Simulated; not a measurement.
The numbers below are computed, except where a source is named.
All-electron atom: the praseodymium ion Pr4+ in [Xe] 4f1.

Code: a radial shooting solver on a logarithmic mesh with Libxc functionals. Model: Dirac Kohn-Sham, revPBE, spin-unpolarised, spherical densities, finite nucleus; open shells fill j = l - 1/2 first; Fermi nuclear charge, rms radius 4.8919 fm.

Energy parts (Ry):
total: -18479.2234
kinetic: 19875.9613
electron-nucleus: -44888.1387
Hartree: 6963.3548
exchange-correlation: -430.4008

Orbitals (lengths in bohr, moments of r in powers of bohr; r(max) is where P^2 peaks):
| orbital | occ. | eigenvalue (Ry) | <r^2> | r(max) | <r> | <1/r> |
|---|---|---|---|---|---|---|
| 1s1/2 | 2 | -3074.129 | 0.0007896 | 0.01541 | 0.02409 | 64.69 |
| 2s1/2 | 2 | -497.5288 | 0.01248 | 0.08741 | 0.1026 | 15.28 |
| 2p1/2 | 2 | -470.3869 | 0.009134 | 0.06652 | 0.08606 | 15.26 |
| 2p3/2 | 4 | -434.9546 | 0.01039 | 0.07186 | 0.09237 | 13.77 |
| 3s1/2 | 2 | -110.4427 | 0.08466 | 0.2493 | 0.2720 | 5.526 |
| 3p1/2 | 2 | -98.90423 | 0.07963 | 0.2361 | 0.2617 | 5.438 |
| 3p3/2 | 4 | -91.88595 | 0.08707 | 0.2477 | 0.2740 | 5.066 |
| 3d3/2 | 4 | -71.75997 | 0.07097 | 0.1987 | 0.2453 | 4.933 |
| 3d5/2 | 6 | -70.24855 | 0.07308 | 0.2020 | 0.2491 | 4.838 |
| 4s1/2 | 2 | -24.97349 | 0.4331 | 0.5783 | 0.6196 | 2.302 |
| 4p1/2 | 2 | -20.64053 | 0.4604 | 0.5864 | 0.6364 | 2.199 |
| 4p3/2 | 4 | -19.10782 | 0.5000 | 0.6107 | 0.6634 | 2.077 |
| 4d3/2 | 4 | -11.97711 | 0.5856 | 0.6276 | 0.7111 | 1.866 |
| 4d5/2 | 6 | -11.70394 | 0.6010 | 0.6355 | 0.7205 | 1.836 |
| 4f5/2 | 1 | -3.57779 | 1.075 | 0.6581 | 0.9287 | 1.367 |
| 4f7/2 | 0 | -3.54463 | 1.090 | 0.6621 | 0.9355 | 1.357 |
| 5s1/2 | 2 | -5.94190 | 2.282 | 1.315 | 1.429 | 0.9336 |
| 5p1/2 | 2 | -4.68180 | 2.748 | 1.420 | 1.565 | 0.8437 |
| 5p3/2 | 4 | -4.42568 | 2.979 | 1.479 | 1.629 | 0.8037 |
| 5d3/2 | 0 | -2.64750 | 4.872 | 1.811 | 2.073 | 0.6219 |
| 5d5/2 | 0 | -2.61516 | 4.984 | 1.833 | 2.097 | 0.6141 |
| 6s1/2 | 0 | -2.19572 | 10.40 | 2.926 | 3.063 | 0.4237 |

The highest occupied level is 4f5/2 at -48.678 eV. The density falls to 0.001 e/bohr^3 at r = 3.27 bohr.

Run on one thread of a shared host, so times are rough (Arm Neoverse N1): 0.19 s of CPU time, 0.19 s wall, 14 iterations on 2228 mesh points.
